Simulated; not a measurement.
Reaction (formal exchange of groups at a B–S bond): `BCBS` + `CCCF` → `BCB` + `FCCCS`

Isolated molecules relaxed with PBE0-D4/def2-TZVP; ΔE leaves out vibrations. CCSD(T)/CBS is the MP2 limit (def2-TZVPP, def2-QZVPP) plus CCSD(T) − MP2 in def2-TZVPP, frozen cores. Functionals use def2-TZVPP. B3LYP here is the variant with VWN-RPA as its local correlation; programs differ in this. Each species was taken in one conformer, which may not be the lowest.

| level | ΔE (kJ/mol) |
| --- | --- |
| B3LYP-D4 | 148.8 |
| B2PLYP | 150.7 |

**Question.** What does CCSD(T)/CBS give? (Best estimate.)

**Answer.** The program gave: +147.3 kJ/mol. The listed levels differ from it by 1.5, 3.4 kJ/mol.

Largest T1 diagnostic among the species: 0.014.

From BLYP to BHLYP (50 % exact exchange), in def2-TZVPP and without D4, ΔE moves by −3.9 kJ/mol. In def2-TZVPP, CCSD(T) changes the Hartree–Fock value by +8.5 kJ/mol (the triples alone add +1.7 kJ/mol) and MP2 changes it by +9.9 kJ/mol.

CCSD(T)/CBS has its own doubt, a few kJ/mol and more with outer-core shells, so smaller differences from it don't rank the levels.

Wall-clock times of runs on species here (9 to 12 atoms): PBE0-D4/def2-TZVPP single point (4 runs), 1.7 to 9.6 s each; PBE0-D4/def2-TZVP vibrational analysis (4 runs), 60 s to 5.5 min each. They ran on 2 to 4 threads of various Arm Neoverse and Intel Xeon processors (where recorded). Some hosts were shared, so the times are rough. The program was a development build.
